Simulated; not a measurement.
`[I][GaH][CH]1CO1` + `[SiH3]C1B[SiH2]1` → `[GaH2][CH]1CO1` + `[SiH3]C1(I)B[SiH2]1`  (redistribution)

Program: an electronic-structure code. Geometries: PBE0-D4/def2-TZVP. ΔE: electronic, gas phase. CCSD(T)/CBS adds triple-zeta CCSD(T) − MP2 to the extrapolated MP2 energy (def2 sets, frozen cores). Functionals use def2-TZVPP. B3LYP here is the variant with VWN-RPA as its local correlation; programs differ in this. HSE06 is defined as in plane-wave codes. def2 core potentials past Kr. For Ga, I outer-core shells are correlated without core-valence functions, which leaves a few kJ/mol of doubt a bond. Scalar relativity is left out up to krypton. Each species was taken in one conformer, which may not be the lowest.

```json
{"level": "LDA (SPW92)", "ΔE (kJ/mol)": "178.5", "difference from CCSD(T)/CBS": "-2.1"}
{"level": "PBE-D4", "ΔE (kJ/mol)": "175.8", "difference from CCSD(T)/CBS": "-4.8"}
{"level": "revPBE-D4", "ΔE (kJ/mol)": "171.2", "difference from CCSD(T)/CBS": "-9.4"}
{"level": "r2SCAN-D4", "ΔE (kJ/mol)": "187.0", "difference from CCSD(T)/CBS": "6.4"}
{"level": "B97M-V", "ΔE (kJ/mol)": "178.1", "difference from CCSD(T)/CBS": "-2.5"}
{"level": "PBE0-D4", "ΔE (kJ/mol)": "186.7", "difference from CCSD(T)/CBS": "6.1"}
{"level": "B3LYP-D4", "ΔE (kJ/mol)": "181.0", "difference from CCSD(T)/CBS": "0.4"}
{"level": "ωB97M-V", "ΔE (kJ/mol)": "186.2", "difference from CCSD(T)/CBS": "5.6"}
{"level": "revPBE", "ΔE (kJ/mol)": "179.0", "difference from CCSD(T)/CBS": "-1.6"}
{"level": "r2SCANh", "ΔE (kJ/mol)": "190.7", "difference from CCSD(T)/CBS": "10.1"}
{"level": "HSE06", "ΔE (kJ/mol)": "189.3", "difference from CCSD(T)/CBS": "8.7"}
{"level": "HF/def2-TZVPP", "ΔE (kJ/mol)": "209.6", "difference from CCSD(T)/CBS": "29.0"}
{"level": "CCSD(T)/def2-TZVPP", "ΔE (kJ/mol)": "181.1", "difference from CCSD(T)/CBS": "0.5"}
{"level": "SCS-MP2/def2-QZVPP", "ΔE (kJ/mol)": "178.7", "difference from CCSD(T)/CBS": "-1.9"}
{"level": "HF/CBS(def2)", "ΔE (kJ/mol)": "207.2", "difference from CCSD(T)/CBS": "26.6"}
{"level": "CCSD/CBS(def2)", "ΔE (kJ/mol)": "186.1", "difference from CCSD(T)/CBS": "5.5"}
{"level": "CCSD(T)/CBS", "ΔE (kJ/mol)": "180.6", "difference from CCSD(T)/CBS": "0"}
```

Largest T1 diagnostic among the species: 0.014.

At CCSD(T), def2-SVP lies +9.2 kJ/mol from the extrapolated value and def2-TZVPP +0.5 kJ/mol. Leaving LDA and LC-ωPBE aside and taking each functional with its dispersion term where it has one, the values, not all of them listed here, spread over 23.5 kJ/mol, from BLYP-D4 to r2SCAN0-D4. From r2SCAN to r2SCAN0 (25 % exact exchange), in def2-TZVPP and without D4, ΔE moves by +7.5 kJ/mol.

CCSD(T)/CBS has its own doubt, a few kJ/mol and more with outer-core shells, so smaller differences from it don't rank the levels.

Wall-clock times of runs on species here (9 to 11 atoms): revPBE-D4/def2-TZVPP single point (4 runs), 1.6 to 4.2 s each; LC-wPBE/def2-TZVPP single point (4 runs), 2.2 to 5.5 s each; r2SCAN-D4/def2-TZVPP single point (4 runs), 3.1 to 10 s each; CCSD(T)/def2-SVP single point (4 runs), 4.7 to 17 s each; MP2/def2-QZVPP single point (4 runs), 20 to 41 s each; CCSD(T)/def2-TZVPP single point (4 runs), 2 to 11 min each. They ran on 2 to 4 threads of various AMD EPYC and Arm Neoverse processors. The hosts were shared, and the program was a development build.
